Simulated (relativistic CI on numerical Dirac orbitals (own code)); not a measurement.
**Fm²⁺: O4,5 absorption edge**

Computed with this model: Dirac-Coulomb-Breit CI, orbitals from a KLI potential per configuration, model QED, multiplet model of core-to-valence dipole absorption, unscaled Slater integrals; configurations [Rn] 5f12 → [Xe] 4f14 5d9 5f13 6s2 6p6; 10 K; Lorentzian 0.6 eV and Gaussian 0.3 eV FWHM. Energies are those of the free ion, without screening or charge transfer. The branching ratio is the share of the lower-energy edge in the whole absorption, uncertain by about 0.02 where the edges overlap. S is read from ⟨S²⟩ = S(S + 1).

Field parameters in Wybourne normalisation; cubic f-shell fields have B⁴₄ = √(5/14) B⁴₀ and B⁶₄ = −√(7/2) B⁶₀. The field is a parameter set, without covalency.

Computed curve for D4h, B20 = 1120, B40 = 3380, B44 = -1840, B60 = -520, B64 = -10 cm⁻¹, scaled to 100 at the maximum (points under 2 are left out and the grid is thinned):

(Energy (eV), Intensity): (131.1, 2.1), (131.4, 3.3), (131.7, 5.7), (132.0, 12.0), (132.3, 28.3), (132.7, 31.7), (133.0, 14.4), (133.3, 7.5), (133.6, 5.1), (133.9, 3.4), (134.2, 2.5), (134.5, 2.1), (134.8, 2.0), (135.1, 2.2), (135.4, 2.5), (135.8, 3.5), (136.1, 5.2), (136.4, 9.0), (136.7, 19.6), (137.0, 43.8), (137.3, 46.3), (137.6, 21.8), (137.9, 10.3), (138.2, 6.4), (138.5, 5.0), (138.9, 4.7), (139.2, 5.5), (139.5, 7.3), (139.8, 11.3), (140.1, 21.3), (140.4, 46.0), (140.7, 90.9), (141.0, 85.8), (141.3, 38.1), (141.6, 16.9), (142.0, 7.8), (142.3, 5.1), (142.6, 3.6), (142.9, 2.7), (143.2, 2.1)

The ground state has S = 0.98, and the centroid lies at 138.34 eV.
